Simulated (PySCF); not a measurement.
HO, charge +1, triplet, at a GFN2-xTB geometry (a state made from the parent by changing its charge; the spin is typed, not shown lowest).

Input for PySCF:
```python
from pyscf import gto, scf, dft
from pyscf.geomopt import geometric_solver
from pyscf.hessian import thermo

mol = gto.Mole()
mol.atom = '''
    O    -0.00000000   -0.00000000   -0.11663637
    H     0.00000000    0.00000000    0.93309097
'''
mol.basis = '6-31g'
mol.charge = 1
mol.spin = 2
mol.verbose = 3
mol.build()

def method(m):
    mf = dft.UKS(m)
    mf.xc = 'pbe0'
    return mf

conv, mol_eq = geometric_solver.kernel(method(mol), maxsteps=100, convergence_set='GAU_TIGHT')
print('optimisation converged:', conv)
print(mol_eq.tostring(format='xyz'))
mf = method(mol_eq)
mf.kernel()
hess = mf.Hessian().kernel()
freq = thermo.harmonic_analysis(mf.mol, hess)
thermo.dump_normal_mode(mf.mol, freq)
th = thermo.thermo(mf, freq['freq_au'], 298.15, 101325)
thermo.dump_thermo(mf.mol, th)
```

What does this run give for the nuclear repulsion energy, Mulliken (on the basis functions themselves) charges in atom order, number of basis functions?


```json
{
 "nuclear_repulsion_energy": "4.0377 Eh",
 "Mulliken (on the basis functions themselves) charges in atom order": "O1 0.43, H2 0.57",
 "number_of_basis_functions": "11"
}
```

These values belong to the state on which the SCF converged, which isn't shown to be the lowest.
